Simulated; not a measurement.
Species: W2+. Configuration: [Xe] 4f14 5d3 6d1 (not the ground configuration).

All-electron calculation, scalar-relativistic Kohn-Sham, BP86, spin-polarised, spherical densities, finite nucleus; open shells are filled with parallel spins first (spin-orbit coupling, left out, can overturn this in heavy ions); Fermi nuclear charge, rms radius 5.3658 fm. Program: a radial shooting solver on a logarithmic mesh with Libxc functionals.

Energy parts (eV):
| part | energy |
|---|---|
| total | -439207.99 |
| kinetic | 483769.48 |
| electron-nucleus | -1084122.67 |
| Hartree | 169962.84 |
| exchange-correlation | -8817.64 |

Orbitals (lengths in bohr, moments of r in powers of bohr; <r^-3> diverges for s and p1/2):
orbital  occ.  eigenvalue (eV)  <r^-3>
1s down     1        -69501.90       -
1s up       1        -69501.89       -
2s up       1        -12015.43       -
2s down     1        -12015.27       -
2p up       3        -10513.74   19760
2p down     3        -10513.62   19760
3s up       1        -2784.936       -
3s down     1        -2784.895       -
3p up       3        -2339.994    4405
3p down     3        -2339.947    4405
3d up       5        -1827.343   565.9
3d down     5        -1827.243   565.9
4s up       1        -592.6837       -
4s down     1        -592.5469       -
4p up       3        -446.6777    1023
4p down     3        -446.5506    1023
4d up       5        -261.4047   112.5
4d down     5        -261.2526   112.5
5s up       1        -102.4883       -
5s down     1        -101.0691       -
5p up       3         -66.6150   148.0
5p down     3         -64.7303   151.8
4f up       7         -56.2559   19.05
4f down     7         -55.9226   19.17
5d up       3         -26.2528   8.572
5d down     0         -23.8656   8.692
6s up       0         -23.6279       -
6p up       0         -16.4144   19.99
6d up       1          -9.0668   1.187

The highest occupied level is 6d up at -9.067 eV. The configuration is held as typed, so some empty levels lie below it. Spin moment in Bohr magnetons: 4. The electron density at the nucleus is 1.517e+06 e/bohr^3 (large components only). The spin density at the nucleus is -14.93 e/bohr^3 (1s -0.07, 2s -1.12, 3s 0.17, 4s 1.19, 5s -15.10). Summed over all electrons, <r^2> = 63.18 bohr^2, which gives a Langevin (diamagnetic) susceptibility term of -50 x 10^-6 cm^3/mol.

Time and hardware: the run behind this took 0.43 s of wall time on one thread (processor not recorded).
